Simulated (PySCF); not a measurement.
Isomers of [C3H8B]-.

All values: PBE0/pcSseg-1 (PySCF) at PBE0-D3(BJ)/def2-SVP geometries, gas phase, one conformer each.

(1) Rank by HOMO energy, lowest first.
A. `[BH3-]C1CC1`
B. `[BH3-]/C=C/C`
C. `[BH3-]C(=C)C`
D. `[BH3-:1][CH2:2][CH:3]=[CH2:4]` (charge -1) with B1–C2–C3–C4 115°

(2) Rank by the lowest IAO charge on any atom, highest value first.
A. `[BH3-]C1CC1`
B. `[BH3-:1][CH2:2][CH:3]=[CH2:4]` (charge -1) with B1–C2–C3–C4 115°
C. `[BH3-]/C=C\C`

Answers

(1) D (-1.90 eV), A (-1.68 eV), C (-1.49 eV), B (-1.32 eV).

(2) B (-0.471 e), A (-0.490 e), C (-0.508 e).

All values together:

```json
{"SMILES": "[BH3-]C1CC1", "HOMO (eV)": "-1.68", "LUMO (eV)": "5.75", "lowest IAO charge (e)": "-0.490 (B)", "highest IAO charge (e)": "+0.119 (H)", "lowest Hirshfeld charge (e)": "-0.192 (B)", "highest Hirshfeld charge (e)": "+0.017 (H)"}
{"SMILES": "[BH3-]C(=C)C", "HOMO (eV)": "-1.49", "LUMO (eV)": "5.60", "lowest IAO charge (e)": "-0.506 (B)", "highest IAO charge (e)": "+0.125 (H)", "lowest Hirshfeld charge (e)": "-0.196 (B)", "highest Hirshfeld charge (e)": "+0.021 (H)"}
{"SMILES": "C=C[BH2-]C", "HOMO (eV)": "-1.59", "LUMO (eV)": "5.51", "lowest IAO charge (e)": "-0.511 (C)", "highest IAO charge (e)": "+0.105 (H)", "lowest Hirshfeld charge (e)": "-0.222 (C)", "highest Hirshfeld charge (e)": "0.000 (H)"}
{"SMILES": "[BH3-]CC=C", "HOMO (eV)": "-1.90", "LUMO (eV)": "5.04", "lowest IAO charge (e)": "-0.471 (B)", "highest IAO charge (e)": "+0.116 (H)", "lowest Hirshfeld charge (e)": "-0.185 (B)", "highest Hirshfeld charge (e)": "+0.023 (H)"}
{"SMILES": "[BH3-]/C=C/C", "HOMO (eV)": "-1.32", "LUMO (eV)": "5.44", "lowest IAO charge (e)": "-0.499 (B)", "highest IAO charge (e)": "+0.118 (H)", "lowest Hirshfeld charge (e)": "-0.202 (B)", "highest Hirshfeld charge (e)": "+0.020 (H)"}
{"SMILES": "[BH3-]/C=C\\C", "HOMO (eV)": "-1.33", "LUMO (eV)": "5.71", "lowest IAO charge (e)": "-0.508 (B)", "highest IAO charge (e)": "+0.152 (H)", "lowest Hirshfeld charge (e)": "-0.197 (B)", "highest Hirshfeld charge (e)": "+0.028 (H)"}
```

Conformers: `[CH2:1]=[CH:2][BH2-:3][CH3:4]` (charge -1) with C1–C2–B3–C4 -125°; `[BH3-:1][CH2:2][CH:3]=[CH2:4]` (charge -1) with B1–C2–C3–C4 115°.

Time and hardware: 5 timed runs behind this (PBE0/pcSseg-1 NMR shielding; inputs of 12 atoms) took 4.9 to 6.4 s of wall time each (median 6.1 s), on one thread (processor not recorded).
